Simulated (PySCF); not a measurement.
Isomers of C6H4ClF. Method used: PySCF 2.14.0, PBE0-D3(BJ)/def2-SVP geometry optimisation, gas phase. One conformer each; no zero-point energy, no entropy. No frequencies were run at this level. Point groups hold within 0.08 Å.

Question: Rank from lowest to highest electronic energy at this level (kJ/mol).
A. `Fc1ccc(Cl)cc1`
B. `c1cccc(Cl)c1F`
C. `Fc1cccc(Cl)c1`

Answer: C (0.0), A (1.3), B (8.3).

Neighbours about 10 kJ/mol apart or less (Fc1cccc(Cl)c1 and Fc1ccc(Cl)cc1; Fc1ccc(Cl)cc1 and Fc1ccccc1Cl) can change places with a better method, another conformer or zero-point energy.

```json
{"SMILES": "Fc1cccc(Cl)c1", "E (Eh)": "-790.19205", "E rel (kJ/mol)": "0.0", "dipole (D)": "1.42", "point group": "Cs", "A, B, C (MHz)": "3438, 1176, 876.1"}
{"SMILES": "Fc1ccc(Cl)cc1", "E (Eh)": "-790.19156", "E rel (kJ/mol)": "1.3", "dipole (D)": "0.20", "point group": "C2v", "A, B, C (MHz)": "5669, 955.3, 817.6"}
{"SMILES": "Fc1ccccc1Cl", "E (Eh)": "-790.18891", "E rel (kJ/mol)": "8.3", "dipole (D)": "2.30", "point group": "Cs", "A, B, C (MHz)": "2929, 1552, 1015"}
```

How do the relative energies change in single points at PBE0/pcSseg-1 (no added dispersion term) on the same geometries?

```tsv
SMILES	PBE0-D3(BJ)/def2-SVP (kJ/mol)	PBE0/pcSseg-1 (kJ/mol)	shift
Fc1cccc(Cl)c1	0.0	0.0	0.0
Fc1ccc(Cl)cc1	1.3	1.0	-0.3
Fc1ccccc1Cl	8.3	8.4	+0.1
```

Each column counts from its own lowest isomer. The order is unchanged; the largest shift is 0.3 kJ/mol.

Wall-clock times with 12 atoms in the input: PBE0/pcSseg-1 NMR shielding (3 runs), 14 to 15 s each; PBE0-D3(BJ)/def2-SVP geometry optimisation (3 runs), 33 to 56 s each. They ran on one thread (processor not recorded). This isn't a like-for-like benchmark.
